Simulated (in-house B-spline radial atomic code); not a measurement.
Mg²⁺. Computed with a B-spline radial atomic code. Model: all-electron spherical atom, spin shells full or empty, radial basis limit, no spin-orbit coupling: exact exchange with a local potential (Slater, KLI or optimised effective potential, whose far tail is KLI's), no correlation.

Exchange potential has not reached -1/r at the last radius.

The run also made RPA and GW results, which its time includes.

The Slater potential averages the orbital exchange potentials with the orbital densities as weights, KLI adds orbital constants, and the optimised effective potential minimises the exact-exchange energy among local potentials. So their energies lie above Hartree-Fock in the order OEP, KLI, Slater. All fall off as −1/r, unlike LDA and GGA exchange.

Command:
```bash
python run_gw.py task.json out
```
Settings (lengths in bohr, energies in hartree):
```
Z                      12
electrons              10
configuration          [He] 2s2 2p6
hamiltonian            nr
method                 kli
lmax                   9
spin_polarised         False
box_radius             17.55
intervals              67
```

Run time, properties included: 1.8 s on 1 thread of Arm Neoverse N1, with other jobs on the host.

Given: hamiltonian non-relativistic; mean-field start exchange-only KLI.

Computed: energy above Hartree-Fock 2.4551 millihartree; virial ratio -E/T less 1 0.001105.

| radius (bohr) | r times exchange potential (hartree bohr) |
| --- | --- |
| 0.00417 | -0.040269 |
| 0.00498 | -0.048053 |
| 0.00594 | -0.057249 |
| 0.00709 | -0.068226 |
| 0.00847 | -0.08133 |
| 0.0101 | -0.09669 |
| 0.0121 | -0.11533 |
| 0.0144 | -0.13648 |
| 0.0172 | -0.16172 |
| 0.0206 | -0.19156 |
| 0.0245 | -0.22456 |
| 0.0293 | -0.26327 |
| 0.035 | -0.30629 |
| 0.0418 | -0.35327 |
| 0.0499 | -0.403 |
| 0.0596 | -0.45379 |
| 0.0711 | -0.50228 |
| 0.0849 | ? |
| 0.101 | -0.57736 |
| 0.121 | -0.59553 |
| 0.145 | -0.59509 |
| 0.173 | ? |
| 0.206 | -0.57275 |
| 0.246 | -0.60985 |
| 0.294 | -0.71146 |
| 0.351 | -0.85064 |
| 0.419 | -0.99589 |
| 0.5 | -1.1286 |
| 0.597 | -1.2358 |
| 0.713 | -1.3052 |
| 0.851 | -1.3308 |
| 1.02 | -1.3153 |
| 1.21 | -1.273 |
| 1.45 | -1.2143 |
| 1.73 | -1.1566 |
| 2.07 | -1.1067 |
| 2.47 | -1.0696 |

Question: What belongs in the row 0.0849?

Answer: r times exchange potential (hartree bohr): -0.54527.

Question: What belongs in the row 0.173?

Answer: r times exchange potential (hartree bohr): -0.58055.

```
occupied  level (hartree)  Hartree-Fock level (hartree)
      1s          -47.443                       -49.769
      2s          -4.2297                       -4.4829
      2p          -3.0047                       -3.0062
```

```csv
empty,level (hartree)
3s,-1.0225
3p,-0.79713
3d,-0.5417
4s,?
4p,-0.38881
```

Question: What belongs in the row 4s?

Answer: level (hartree): -0.4627.

The highest level, 2p, differs from Hartree-Fock by +0.04 eV and the deepest, 1s, by +63.3 eV: a local potential can match the highest level but can't give each shell its own exchange.
